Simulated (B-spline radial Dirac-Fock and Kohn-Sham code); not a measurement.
The computed values come from a B-spline atomic structure program: one-electron (LDA, Dirac) transition rates at Dirac-Fock energies. Free neutral atoms.

Question: Order these holes by fluorescence yield, smallest first.
A. Nd M4 (3d3/2)
B. Ca L2 (2p1/2)
C. Mo K (1s)
D. Dy K (1s)
E. Sm M4 (3d3/2)

Answer: B (0.000233), A (0.00329), E (0.00427), C (0.764), D (0.942).

Question: Order these holes by natural width, smallest first.
A. Zr M4 (3d3/2)
B. Sn M4 (3d3/2)
C. Ir M5 (3d5/2)
D. Pa L3 (2p3/2)
E. Hs L3 (2p3/2)

Answer: A (0.0863 eV), B (0.491 eV), C (2.16 eV), D (7.93 eV), E (13.1 eV).
